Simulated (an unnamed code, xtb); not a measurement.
One start relaxed at several levels (xtb for GFN2-xTB, else the unnamed code in def2-TZVP; correlated levels with the program's default frozen cores; the unnamed code runs unrestricted): [BeF2]+ (intended: bonds Be1–F2, Be1–F3), every atom displaced at random, sigma 0.10 A.

```xyz
3

Be    -0.1486     0.1104    -0.0267
F      0.0363     0.4516    -1.1612
F      0.1123    -0.5621     1.1879
```
Charge +1, spin multiplicity 2.

CCSD(T) started from a stationary point reached with frozen-core MP2/def2-TZVP. Bonds are judged by distance (1.2 times the sum of covalent radii, 1.32 for bridging hydrogen, 1.5 where pieces are held stiffly; atoms across a flat four-ring of two O, N, S or halogen bridges, and doubly bridged s-block atoms, are not joined).

The multiplicity alone is fixed; the levels may sit in different spatial states.

| level | first stationary point | lowering from it (kcal/mol) | final structure | point group | Be–F bonds (Å) | lowest mode (cm⁻¹) | rough cost (core-s, shared machine) |
|---|---|---|---|---|---|---|---|
| GFN2-xTB | minimum | 0.0 | same bonds | D∞h | 1.403 | 208 | - |
| MP2 | minimum | 0.0 | same bonds | C∞v | 1.335 to 1.689 | 119 | 100 |
| CCSD(T) | minimum | 0.0 | same bonds | C∞v | [?] | [?] | 3000 (from a pre-relaxed start) |

Problem. Estimate the withheld CCSD(T) entries.

Solution. 
- CCSD(T), Be–F bonds (Å): 1.333 to 1.681
- CCSD(T), lowest mode (cm⁻¹): 112

GFN2-xTB: This xTB method has no spin polarisation; the multiplicity only sets the occupations.
MP2, CCSD(T): At the end point <S²> of the reference = 0.75.
MP2, CCSD(T): This linear structure has bending modes that are not degenerate, as happens for one component of a Π or Δ state; one real determinant describes such a state only in part.
MP2, CCSD(T): Frozen core orbitals: 2, fewer than the noble-gas cores hold.
MP2, CCSD(T): The multiplicity was held at 2; other spin states were not compared, and one may lie lower.
